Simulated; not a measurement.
Question: Coherent X-ray form factor from a spherical all-electron density. All-electron calculation, Dirac Kohn-Sham, PBE, spin-unpolarised, spherical densities, point nucleus. Program: a radial shooting solver on a logarithmic mesh with Libxc functionals.

sin(theta)/lambda (1/angstrom)  f0 (electrons)
0.05                                    69.855
0.1                                     69.423
0.15                                    68.715
0.2                                     67.746
0.25                                    66.541
0.3                                     65.125
0.4                                     61.784
0.5                                     57.982
0.6                                     53.970
0.8                                     46.121
1                                       39.273
1.25                                    32.441
1.5                                     27.175
2                                       19.871

The species is in the configuration that NIST lists as its ground one. Which atom or ion scatters so?

Answer: The einsteinium ion Es29+, [Xe] 4f14 5d2. Extrapolating in s^2 from the first two rows gives f0(0) = 70.0, near the electron count 70; among species with that count, the fall with angle is slower the higher Z, and the table is that of Z = 99; from so few rows the species is fixed only to a neighbour or two.

The calculation behind this needed 0.18 s on one thread (processor not recorded).
